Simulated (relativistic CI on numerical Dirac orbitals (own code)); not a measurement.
## U⁸³⁺: computed level list

Calculated at this level of theory: Dirac-Coulomb-Breit CI, separate exchange-only KLI orbitals for each configuration, QED by a radiative potential, unscaled Slater integrals (own radial code, finite nucleus).

Configuration list (outside the closed core 1s2): 2s2 2p5, 2s 2p6, 2s2 2p4 3s, 2s2 2p4 3p, 2p6 3s, 2s2 2p4 3d, 2p6 3p, 2p6 3d, 2s 2p5 3s, 2s 2p5 3p, 2s 2p5 3d, 2s2 2p4 4s, 2s2 2p4 4p, 2s2 2p4 4d, 2s2 2p4 4f, 2s2 2p3 3s2, 2s2 2p3 3s 3p, 2s2 2p4 5s, 2s2 2p3 3s 3d, 2s2 2p4 5p, 2s2 2p3 3p2, 2s2 2p4 5d, 2s2 2p4 5f, 2s2 2p4 5g, 2s 2p5 4s, 2s2 2p3 3p 3d, 2s 2p5 4p, 2s 2p4 3s2, 2s2 2p3 3d2, 2s 2p5 4d, 2s 2p5 4f, 2s 2p4 3s 3p, 2s 2p4 3s 3d, 2s 2p4 3p2, 2s 2p4 3p 3d, 2s 2p5 5s. Levels of other configurations are missing.

The lowest level is 2s2 2p5 2P°_3/2, with 100 % of that term; Hund's rules for 2s2 2p5 give 2P° with J = 3/2, in agreement.

| No. | Configuration | Term | J | E (eV) | % | Next component (%) | Landé g |
| --- | --- | --- | --- | --- | --- | --- | --- |
| 1 | 2s2 2p5 | 2P° | 3/2 | 0.0 | 100 |  | 1.278 |
| 2 | 2s2 2p5 | 2P° | 1/2 | 3916.0 | 100 |  | 0.583 |
| 3 | 2s 2p6 | 2S | 1/2 | 4602.3 | 100 |  | 1.920 |
| 4 | 2p4(3P) 3s | 4P | 5/2 | 13045.9 | 67 | 33 2D | 1.418 |
| 5 | 2p4(3P) 3s | 2P | 3/2 | 13061.2 | 56 | 33 2D | 1.142 |
| 6 | 2p4(1S) 3s | 2S | 1/2 | 13137.6 | 66 | 23 4P | 1.970 |
| 7 | 2p4(3P) 3p | 4P° | 3/2 | 13243.4 | 30 | 26 2P° | 1.412 |
| 8 | 2p4(3P) 3p | 2D° | 5/2 | 13243.6 | 37 | 26 4D° | 1.152 |
| 9 | 2p4(1S) 3p | 2P° | 1/2 | 13329.0 | 74 | 19 4D° | 0.632 |
| 10 | 2p4(3P) 3p | 4D° | 7/2 | 14357.4 | 67 | 33 2F° | 1.293 |
| 11 | 2p4(3P) 3p | 2D° | 5/2 | 14358.1 | 51 | 39 4P° | 1.291 |
| 12 | 2p4(1D) 3p | 2P° | 1/2 | 14359.4 | 51 | 37 2S° | 1.246 |
| 13 | 2p4(3P) 3p | 2P° | 3/2 | 14426.1 | 49 | 28 2D° | 1.289 |
| 14 | 2p4(1S) 3p | 2P° | 3/2 | 14462.8 | 71 | 12 4D° | 1.305 |
| 15 | 2p4(3P) 3d | 2F | 7/2 | 14551.0 | 38 | 29 2G | 1.066 |
| 16 | 2p4(3P) 3d | 4D | 3/2 | 14551.6 | 31 | 31 2D | 1.162 |
| 17 | 2p4(3P) 3d | 4D | 5/2 | 14552.9 | 32 | 28 2F | 1.111 |
| 18 | 2p4(3P) 3d | 4P | 1/2 | 14558.5 | 53 | 24 2P | 1.720 |
| 19 | 2p4(1S) 3d | 2D | 3/2 | 14639.6 | 70 | 17 4F | 0.792 |
| 20 | 2p4(3P) 3d | 4F | 9/2 | 14793.1 | 67 | 33 2G | 1.223 |
| 21 | 2p4(1D) 3d | 2F | 7/2 | 14793.3 | 50 | 40 4D | 1.219 |
| 22 | 2p4(3P) 3d | 2P | 1/2 | 14812.8 | 64 | 21 2S | 1.107 |
| 23 | 2p4(3P) 3d | 2D | 5/2 | 14843.7 | 53 | 20 4P | 1.197 |
| 24 | 2p4(3P) 3d | 2P | 3/2 | 14844.7 | 47 | 32 2D | 1.191 |
| 25 | 2p4(1S) 3d | 2D | 5/2 | 14897.5 | 70 | 10 4D | 1.177 |
| 26 | 2p4(3P) 3s | 4P | 3/2 | 16985.7 | 88 | 10 2P | 1.633 |
| 27 | 2p4(3P) 3s | 2P | 1/2 | 16998.9 | 67 | 33 4P | 1.280 |
| 28 | 2p4(1D) 3s | 2D | 5/2 | 17004.1 | 67 | 33 4P | 1.274 |
| 29 | 2p4(1D) 3s | 2D | 3/2 | 17014.0 | 65 | 34 2P | 0.918 |
| 30 | 2p4(3P) 3p | 4P° | 1/2 | 17173.3 | 51 | 27 4D° | 1.734 |

Energies count from the lowest computed level; ° marks odd parity. Percentages are summed over parent terms; the parents shown are those of the largest component, closed shells are left out there.

The mean weight of the leading LS term, summed over parents, in these 30 levels is 61 %, and that of the leading jj configuration (from the same eigenvectors) 100 %, so the LS labels are nominal.

At this charge energies of transitions that change n are usually good to better than 1 %, and those within a shell (Δn = 0) to a few per cent.

LS names give the leading component of a level, which can be under half, so a name can repeat, a term be missing and a line seem to break the LS rules.

The run behind this took 2.9 s on one thread (processor not recorded).
